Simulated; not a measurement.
Ts0.5+, configuration [Rn] 5f14 6d10 7s2 7p(up 2.5, down 2) (fractional occupations, a model configuration). All-electron calculation, scalar-relativistic Kohn-Sham, PBEsol, spin-polarised, spherical densities, finite nucleus; Fermi nuclear charge, rms radius 6.13 fm (estimated from 0.836 A^(1/3) + 0.57 fm). Program: a radial shooting solver on a logarithmic mesh with Libxc functionals.

Normalised radial functions P(r) = r R(r), r in bohr:

r,7s down,7p down
0.002439,0.0948,0.0100
0.002862,0.0939,0.0126
0.003332,0.0911,0.0156
0.00391,0.0856,0.0194
0.004588,0.0771,0.0240
0.005385,0.0650,0.0295
0.006268,0.0499,0.0357
0.007356,0.0301,0.0431
0.008633,0.0064,0.0515
0.01013,-0.0206,0.0605
0.01179,-0.0482,0.0693
0.01384,-0.0773,0.0780
0.01624,-0.1033,0.0852
0.01906,-0.1225,0.0892
0.02219,-0.1301,0.0884
0.02604,-0.1225,0.0807
0.03056,-0.0956,0.0643
0.03557,-0.0513,0.0395
0.04174,0.0117,0.0044
0.04899,0.0820,-0.0370
0.05749,0.1441,-0.0781
0.06692,0.1774,-0.1081
0.07853,0.1675,-0.1195
0.09216,0.1022,-0.1007
0.1082,-0.0096,-0.0486
0.1259,-0.1300,0.0240
0.1478,-0.2239,0.1036
0.1734,-0.2342,0.1558
0.2019,-0.1433,0.1531
0.2369,0.0360,0.0835
0.278,0.2268,-0.0369
0.3262,0.3286,-0.1596
0.3798,0.2751,-0.2225
0.4457,0.0620,-0.1894
0.523,-0.2224,-0.0545
0.6137,-0.4375,0.1312
0.7145,-0.4693,0.2813
0.8384,-0.2863,0.3416
0.9839,0.0589,0.2679
1.155,0.4433,0.0767
1.344,0.7305,-0.1631
1.577,0.8777,-0.4101
1.851,0.8575,-0.5952
2.155,0.7245,-0.6855
2.529,0.5295,-0.6878
2.968,0.3382,-0.6128
3.483,0.1877,-0.4900
4.054,0.0930,-0.3582
4.758,0.0376,-0.2309
5.583,0.0126,-0.1324
6.552,0.0034,-0.0665
7.628,0.0008,-0.0300
8.951,0.0001,-0.0109

7s down: eigenvalue -28.440 eV, 6 radial nodes at r = 0.00898, 0.0406, 0.107, 0.230, 0.462, 0.960 bohr, <r> = 1.86 bohr, 90 % of the charge inside 2.65 bohr. 7p down: eigenvalue -9.566 eV, 5 radial nodes at r = 0.0425, 0.120, 0.266, 0.549, 1.21 bohr, <r> = 2.76 bohr, 90 % of the charge inside 4.05 bohr.

Cost: the calculation behind this needed 0.41 s (wall time) on one thread (processor not recorded).
